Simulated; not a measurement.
Q: Coulomb parameter of the 4d shell of neutral technetium in the model configuration [Kr] 4d4 5s2 5p1, as a second difference U = [E(n + 0.25) + E(n - 0.25) - 2 E(n)] / (0.25)^2 with all orbitals relaxed. "Bare": the charge of the atom changes with n. "Screened": the 5p shell takes up the change at fixed total charge, which measures U(4d,4d) + U(5p,5p) - 2 U(4d,5p). All-electron calculation, scalar-relativistic Kohn-Sham, BLYP, spin-unpolarised, spherical densities, point nucleus. Program: a radial shooting solver on a logarithmic mesh with Libxc functionals. Estimate both.

A: U(bare) = 9.471 eV, U(screened by 5p) = 2.857 eV, against the Slater integral F0(4d,4d) = 15.313 eV with frozen orbitals. The step up makes a negative ion, whose loosely bound charge lowers the bare value.

Run times: 5 timed runs behind this took 0.08 to 0.09 s of wall time each (median 0.08 s), on one thread (processor not recorded).
